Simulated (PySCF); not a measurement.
Finite-field polarisability of Sn²⁺ (tin, charge +2)

[Kr] 4d10 5s2, closed-shell 1S. Calculation: PySCF 2.14, in aug-cc-pwCVTZ-DK3 with one added diffuse shell each of s, p, d, f type (11s10p8d5f1g, 125 functions); scalar relativity by spin-free X2C-1e. Frozen: [Kr] 4d10. Energy changes in a uniform field (μhartree):

```
axis  F (au)        HF       MP2      CCSD   CCSD(T)
   x  0.0033   -97.486   -94.868   -93.212   -93.212
   x  0.0066  -389.961  -379.494  -372.877  -372.877
```

(1) Derive α along x at CCSD(T) from the two fields.

(2) And the mean polarisability at each level?

The same two fields give the second hyperpolarisability, to two digits from the fit; its basis error is larger: HF 310, MP2 390, CCSD 510, CCSD(T) 510 au.

Answers

(1) With ΔE = −αF²/2 − γF⁴/24, α = −(16 ΔE(F) − ΔE(2F))/(6F²) = 17.12 bohr³.

(2) HF 17.90, MP2 17.42, CCSD 17.12, CCSD(T) 17.12 bohr³.
